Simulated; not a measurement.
Species: the iron ion Fe19+. Configuration: [He] 2s2 2p3.

Calculated with a radial shooting solver on a logarithmic mesh with Libxc functionals: scalar-relativistic Kohn-Sham, r2SCAN, spin-polarised, spherical densities, finite nucleus; open shells are filled with parallel spins first; meta-GGA in the generalised Kohn-Sham scheme; Fermi nuclear charge, rms radius 3.7377 fm.

Energy parts (eV):
total: -27178.812
kinetic: 27583.397
electron-nucleus: -57589.216
Hartree: 3686.698
exchange-correlation: -859.691

Orbitals (lengths in bohr, moments of r in powers of bohr):
orbital  occ.  eigenvalue (eV)       <r^4>
1s up       1        -7984.712  0.00005363
1s down     1        -7963.280  0.00005281
2s up       1        -1635.672    0.009067
2s down     1        -1600.094    0.009472
2p up       3        -1540.540    0.006268
2p down     0        -1495.611    0.006688
3s up       0        -639.3071      0.2582
3s down     0        -618.8911      0.2510
3p up       0        -610.0353      0.2361
3p down     0        -588.7573      0.2300
3d up       0        -578.2380      0.1462
3d down     0        -559.8087      0.1404

The highest occupied level is 2p up at -1540.5 eV. Spin moment in Bohr magnetons: 3. The electron density at the nucleus is 1.523e+04 e/bohr^3 (large components only).

The run behind this took 0.08 s on one thread (processor not recorded).
